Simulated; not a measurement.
The numbers below are computed, except where a source is named.
The strontium ion Sr4+, configuration [Ar] 3d9.5 4s2 4p4 5s0.5 (fractional occupations, a model configuration). Code: a radial shooting solver on a logarithmic mesh with Libxc functionals. Model: scalar-relativistic Kohn-Sham, TASK exchange with Perdew-Wang LDA correlation, spin-unpolarised, spherical densities, finite nucleus; meta-GGA in the generalised Kohn-Sham scheme; Fermi nuclear charge, rms radius 4.224 fm.

Local quantities along the radius. ELF = 1/(1 + alpha^2) is the electron localisation function; alpha = (tau - tau_W)/tau_unif compares the Pauli kinetic energy density with that of the uniform gas; s = |grad rho|/(2 (3 pi^2)^(1/3) rho^(4/3)) is the reduced gradient; -r V(r) is the screened charge that the Kohn-Sham potential presents (atomic units); r v_xc is r times the local exchange-correlation potential (hartree bohr, multiplicative part alone). tau is taken from the large components.

r (bohr),ELF,alpha,s,-r V(r),r v_xc
0.001319,1.000,0.02045,0.6187,37.92,-0.1872
0.001745,1.000,0.02041,0.5627,37.85,-0.1947
0.002309,1.000,0.02088,0.5229,37.75,-0.2084
0.003079,1.000,0.02202,0.4956,37.62,-0.2294
0.004074,0.999,0.02400,0.4805,37.45,-0.2566
0.00539,0.999,0.02725,0.4754,37.23,-0.2906
0.007132,0.999,0.03256,0.4802,36.94,-0.3301
0.009437,0.998,0.04151,0.4956,36.55,-0.3718
0.01259,0.997,0.05806,0.5244,36.02,-0.4108
0.01665,0.992,0.08951,0.5679,35.36,-0.4408
0.02204,0.976,0.1570,0.6290,34.55,-0.4960
0.02916,0.909,0.3165,0.7024,33.69,-0.6803
0.03858,0.673,0.6964,0.7488,32.51,-0.7527
0.05145,0.355,1.347,0.6495,30.81,-0.6150
0.06808,0.331,1.421,0.3958,29.14,-0.7680
0.09007,0.583,0.8463,0.2881,27.15,-0.9334
0.1192,0.771,0.5443,0.3800,24.83,-1.047
0.159,0.705,0.6475,0.5510,22.28,-1.185
0.2103,0.344,1.382,0.5805,19.32,-0.9680
0.2783,0.324,1.446,0.2636,16.58,-1.150
0.3682,0.679,0.6871,0.2528,13.84,-1.384
0.4872,0.775,0.5393,0.4733,11.31,-1.486
0.6498,0.541,0.9206,0.7839,9.224,-1.391
0.8597,0.195,2.029,0.7542,7.377,-0.9364
1.138,0.524,0.9527,0.4970,6.601,-1.252
1.505,0.774,0.5411,0.8444,5.894,-1.295
1.991,0.422,1.169,1.593,5.011,-0.7802
2.656,0.032,5.483,2.086,4.321,-0.2394
3.514,0.328,1.431,2.341,5.592,-1.570
4.65,0.789,0.5179,5.718,3.338,0.6647
6.153,0.914,0.3077,19.62,3.709,0.2914

On this mesh the ELF has minima near r = 0.059, 0.24, 0.86, 2.7 bohr, which separate the shells, and maxima near 0.0015 (1.00), 0.14 (0.78), 0.49 (0.77), 1.5 (0.77).

The calculation behind this took 0.17 s on one thread (processor not recorded).
